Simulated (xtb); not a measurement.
xtb input (GFN2-xTB):

```bash
xtb mol.xyz --gfn 2 --sp --chrg 0 --uhf 2
```
mol.xyz:
```
2

Zr    -0.00000000    -0.00000000    -0.29471518
O      0.00000000     0.00000000     1.47357589
```

Output:

```
           -------------------------------------------------
          |                Calculation Setup                |
           -------------------------------------------------

           -------------------------------------------------
          |                 G F N 2 - x T B                 |
           -------------------------------------------------

        Reference                      10.1021/acs.jctc.8b01176
      * Hamiltonian:
        H0-scaling (s, p, d)           1.850000    2.230000    2.230000
        zeta-weighting                 0.500000
      * Dispersion:
        s8                             2.700000
        a1                             0.520000
        a2                             5.000000
        s9                             5.000000
      * Repulsion:
        kExp                           1.500000    1.000000
        rExp                           1.000000
      * Coulomb:
        alpha                          2.000000
        third order                    shell-resolved
        anisotropic                    true
        a3                             3.000000
        a5                             4.000000
        cn-shift                       1.200000
        cn-exp                         4.000000
        max-rad                        5.000000

          ...................................................
          :                      SETUP                      :
          :.................................................:
          :  # basis functions                  14          :
          :  # atomic orbitals                  13          :
          :  # shells                            5          :
          :  # electrons                        10          :
          :  max. iterations                   250          :
          :  Hamiltonian                  GFN2-xTB          :
          :  restarted?                      false          :
          :  GBSA solvation                  false          :
          :  PC potential                    false          :
          :  electronic temp.          300.0000000     K    :
          :  accuracy                    1.0000000          :
          :  -> integral cutoff          0.2500000E+02      :
          :  -> integral neglect         0.1000000E-07      :
          :  -> SCF convergence          0.1000000E-05 Eh   :
          :  -> wf. convergence          0.1000000E-03 e    :
          :  Broyden damping             0.4000000          :
          :  net charge                          0          :
          :  unpaired electrons                  2          :
          ...................................................

 iter      E             dE          RMSdq      gap      omega  full diag
   1     -5.0554559 -0.505546E+01  0.354E+01    0.00       0.0  T
   2     -5.2573445 -0.201889E+00  0.149E+01    0.00       1.0  T
   3     -5.4475409 -0.190196E+00  0.849E+00    0.00       1.0  T
   4     -5.1089600  0.338581E+00  0.195E+01    0.00       1.0  T
   5     -5.4498743 -0.340914E+00  0.114E+00    0.00       1.0  T
   6     -5.4499731 -0.987808E-04  0.737E-01    0.00       1.0  T
   7     -5.4506871 -0.713993E-03  0.979E-02    0.00       1.0  T
   8     -5.4507041 -0.169819E-04  0.411E-02    0.00       1.7  T
   9     -5.4507005  0.355852E-05  0.555E-02    0.00       1.3  T
  10     -5.4507044 -0.385686E-05  0.213E-02    0.00       3.3  T
  11     -5.4507050 -0.592462E-06  0.109E-02    0.00       6.5  T
  12     -5.4507051 -0.158925E-06  0.449E-03    0.00      15.8  T
  13     -5.4507051 -0.249618E-07  0.185E-04    0.00     382.5  T
  14     -5.4507051 -0.200000E-10  0.336E-05    0.00    2107.2  T

   *** convergence criteria satisfied after 14 iterations ***

         #    Occupation            Energy/Eh            Energy/eV
      -------------------------------------------------------------
         1        2.0000           -0.6671459             -18.1540
         2        2.0000           -0.4548447             -12.3770
         3        2.0000           -0.4227565             -11.5038
         4        2.0000           -0.4227565             -11.5038
         5        1.0000           -0.3422376              -9.3128
         6        0.5000           -0.2894797              -7.8771 (HOMO)
         7        0.5000           -0.2894797              -7.8771 (LUMO)
         8                         -0.2682518              -7.2995
         9                         -0.2682518              -7.2995
        10                         -0.1624610              -4.4208
        11                         -0.0486516              -1.3239
       ...                                ...                  ...
        13                          0.2623332               7.1385
      -------------------------------------------------------------
                  HL-Gap            0.0000000 Eh            0.0000 eV
             Fermi-level           -0.3359884 Eh           -9.1427 eV

 transition dipole moment (au) for excitation:           5           6
     X       Y       Z
   0.0000  -0.0000   0.0000  total (au/Debye):    0.000   0.000
 dE (eV)             :    1.436
 oscillator strength :  0.22350E-31

 SCC (total)                   0 d,  0 h,  0 min,  0.003 sec
 SCC setup                      ...        0 min,  0.000 sec (  3.793%)
 Dispersion                     ...        0 min,  0.000 sec (  1.198%)
 classical contributions        ...        0 min,  0.000 sec (  0.762%)
 integral evaluation            ...        0 min,  0.000 sec (  9.342%)
 iterations                     ...        0 min,  0.002 sec ( 58.678%)
 molecular gradient             ...        0 min,  0.000 sec ( 11.343%)
 printout                       ...        0 min,  0.000 sec ( 14.188%)

         :::::::::::::::::::::::::::::::::::::::::::::::::::::
         ::                     SUMMARY                     ::
         :::::::::::::::::::::::::::::::::::::::::::::::::::::
         :: total energy              -5.425511722731 Eh    ::
         :: gradient norm              0.018427899092 Eh/a0 ::
         :: HOMO-LUMO gap              0.000000000000 eV    ::
         ::.................................................::
         :: SCC energy                -5.450705137236 Eh    ::
         :: -> isotropic ES            0.038741439841 Eh    ::
         :: -> anisotropic ES          0.010451329530 Eh    ::
         :: -> anisotropic XC         -0.013741972907 Eh    ::
         :: -> dispersion             -0.000855127534 Eh    ::
         :: repulsion energy           0.025193414505 Eh    ::
         :: add. restraining           0.000000000000 Eh    ::
         :: total charge              -0.000000000395 e     ::
         :::::::::::::::::::::::::::::::::::::::::::::::::::::

           -------------------------------------------------
          |                Property Printout                |
           -------------------------------------------------

    * Orbital Energies and Occupations

         #    Occupation            Energy/Eh            Energy/eV
      -------------------------------------------------------------
         1        2.0000           -0.6671459             -18.1540
         2        2.0000           -0.4548447             -12.3770
         3        2.0000           -0.4227565             -11.5038
         4        2.0000           -0.4227565             -11.5038
         5        1.0000           -0.3422376              -9.3128
         6        0.5000           -0.2894797              -7.8771 (HOMO)
         7        0.5000           -0.2894797              -7.8771 (LUMO)
         8                         -0.2682518              -7.2995
         9                         -0.2682518              -7.2995
        10                         -0.1624610              -4.4208
Note: The following floating-point exceptions are signalling: IEEE_DENORMAL
normal termination of xtb
        11                         -0.0486516              -1.3239
        12                         -0.0486516              -1.3239
        13                          0.2623332               7.1385
      -------------------------------------------------------------
                  HL-Gap            0.0000000 Eh            0.0000 eV
             Fermi-level           -0.3359884 Eh           -9.1427 eV

     #   Z          covCN         q      C6AA      α(0)
     1  40 Zr       0.702     0.412  1628.990   119.140
     2   8 O        0.702    -0.412    21.989     6.283

 Mol. C6AA /au·bohr⁶  :       1950.526108
 Mol. C8AA /au·bohr⁸  :     287875.514860
 Mol. α(0) /au        :        125.422909

Wiberg/Mayer (AO) data.
largest (>0.10) Wiberg bond orders for each atom

 ---------------------------------------------------------------------------
     #   Z sym  total        # sym  WBO       # sym  WBO       # sym  WBO
 ---------------------------------------------------------------------------
     1  40 Zr   2.357 --     2 O    2.357
     2   8 O    2.357 --     1 Zr   2.357
 ---------------------------------------------------------------------------

Topologies differ in total number of bonds
Writing topology from bond orders to xtbtopo.mol

molecular dipole:
                 x           y           z       tot (Debye)
 q only:        0.000       0.000      -1.377
   full:       -0.000      -0.000      -2.876       7.310
molecular quadrupole (traceless):
                xx          xy          yy          xz          yz          zz
 q only:        1.534       0.000       1.534       0.000       0.000      -3.067
  q+dip:        0.847       0.000       0.847      -0.000       0.000      -1.695
   full:        1.882      -0.000       1.882      -0.000       0.000      -3.764

           -------------------------------------------------
          | TOTAL ENERGY               -5.425511722731 Eh   |
          | GRADIENT NORM               0.018427899092 Eh/α |
          | HOMO-LUMO GAP               0.000000000000 eV   |
           -------------------------------------------------

------------------------------------------------------------------------
------------------------------------------------------------------------
 total:
 SCF:
```
